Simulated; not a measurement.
One group Y is varied and pulled off as a radical: Y-Te(OH). All species are isolated molecules in the gas phase. Each species was relaxed from one start; no search for lower structures was made at this level. In the def2 sets, heavy atoms carry core potentials. Strings in code marks are SMILES.

Level of theory: CAM-B3LYP-D3(BJ)/def2-TZVP // B3LYP-D3(BJ)/def2-SVP. All candidates: neutral, multiplicity 1.

```
Item             Result
-------------  --------
HOMO           -7.27 eV
HOMO–LUMO gap   6.70 eV
LUMO           -0.57 eV
```

Task: Name which member has these values.
A. `CCCC[Te]O`
B. `O[Te]c1ccccc1` (H–O–Te–C torsion 87°, O–Te–C–C torsion 9°)
C. `C=C[Te]O` (C–C–Te–O torsion -3°, C–Te–O–H torsion -87°)
D. `O[Te]CC(F)(F)F` (H–O–Te–C torsion -81°, O–Te–C–C torsion 80°)

Result: A, `CCCC[Te]O`. The others give `C=C[Te]O` (C–C–Te–O torsion -3°, C–Te–O–H torsion -87°): -7.26 eV, 6.48 eV, -0.79 eV; `O[Te]CC(F)(F)F` (H–O–Te–C torsion -81°, O–Te–C–C torsion 80°): -7.84 eV, 6.86 eV, -0.98 eV; `O[Te]c1ccccc1` (H–O–Te–C torsion 87°, O–Te–C–C torsion 9°): -7.16 eV, 6.35 eV, -0.81 eV
